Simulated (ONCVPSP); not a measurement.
## Scattering properties, ONCV potential for Fr

```json
{
 "Element": "Fr (Z = 87)",
 "Generator": "ONCVPSP 4.0.1",
 "Type": "optimised norm-conserving Vanderbilt (ONCV)",
 "Functional": "LDA (Perdew-Zunger)",
 "Relativity": "scalar-relativistic",
 "Frozen core": "[Xe] 4f14 5d10",
 "Valence charge": "9",
 "Reference configuration": "6s2 6p6 7s1",
 "Partial waves": "6s+7s: rc 2.90 bohr, ncon 4, nbas 7, qcut 4.8 1/bohr, 2 projectors; 6p: rc 3.00 bohr, ncon 4, nbas 7, qcut 3.8 1/bohr, 1 projector; d scattering state at 0.23 Ha: rc 2.40 bohr, ncon 4, nbas 8, qcut 4.8 1/bohr, 2 projectors, debl 2.9 Ha",
 "Local potential": "polynomial inside 2.30 bohr (lpopt 5, dvloc0 0 Ha)",
 "Core correction": "polynomial model core, fcfact 0.5"
}
```

The phase is arctan(r·R′/R) of the radial function R(r), unwrapped; energies in Ha, scanned from -3 to 5 Ha. A pole is an energy at which the radial function vanishes at the test radius. The pseudo phase is shifted by a multiple of π to meet the all-electron one at the reference energy, and phase errors are pseudo minus all-electron; the curves can meet again beyond the range given. Levels narrower than the energy grid can be missing from the lists of poles.

```json
{"channel": "s", "radius (bohr)": "2.95", "reference energy (Ha)": "-0.09", "poles, all-electron": "-0.94, 2.11", "poles, pseudo": "-0.94, 2.06, 3.36", "unbroken range about the reference energy with phases within 0.05 rad": "below 2.7", "phase error 1 Ha above the reference energy (rad)": "-0.001"}
{"channel": "p", "radius (bohr)": "3.04", "reference energy (Ha)": "-0.45", "poles, all-electron": "-0.18, 2.76", "poles, pseudo": "-0.18, 1.58, 4.16", "unbroken range about the reference energy with phases within 0.05 rad": "below 0.3", "phase error 1 Ha above the reference energy (rad)": "-0.232"}
{"channel": "d", "radius (bohr)": "2.44", "reference energy (Ha)": "0.23", "poles, all-electron": "-2.10, 1.98", "poles, pseudo": "1.96", "unbroken range about the reference energy with phases within 0.05 rad": "-1.8 to 3.8", "phase error 1 Ha above the reference energy (rad)": "-0.004"}
```

Phases in the d channel:

```csv
E (Ha),all-electron,pseudo
-2.98,1.347,-1.778
-2.76,1.331,-1.788
-2.54,1.305,-1.800
-2.32,1.240,-1.814
-2.10,-1.552,-1.830
-1.88,-1.791,-1.849
-1.66,-1.839,-1.873
-1.44,-1.879,-1.903
-1.22,-1.923,-1.942
-1.00,-1.979,-1.996
-0.78,-2.058,-2.072
-0.56,-2.179,-2.192
-0.34,-2.385,-2.396
-0.12,-2.766,-2.772
0.10,-3.369,-3.371
0.32,-3.910,-3.911
0.54,-4.219,-4.221
0.76,-4.390,-4.393
0.98,-4.495,-4.498
1.20,-4.566,-4.570
1.42,-4.619,-4.622
1.64,-4.660,-4.664
1.86,-4.695,-4.699
2.08,-4.727,-4.730
2.30,-4.757,-4.760
2.52,-4.788,-4.790
2.74,-4.821,-4.822
2.96,-4.860,-4.860
3.18,-4.909,-4.909
3.40,-4.977,-4.979
3.62,-5.085,-5.097
3.84,-5.285,-5.349
4.06,-5.742,-6.062
4.28,-6.597,-7.063
4.50,-7.183,-7.460
4.72,-7.433,-7.621
4.94,-7.557,-7.709
```

Run time: the ONCVPSP run behind this took 7.5 s on one thread (processor not recorded). Launch command: `oncvpsp.x < Fr.dat > Fr.out`.
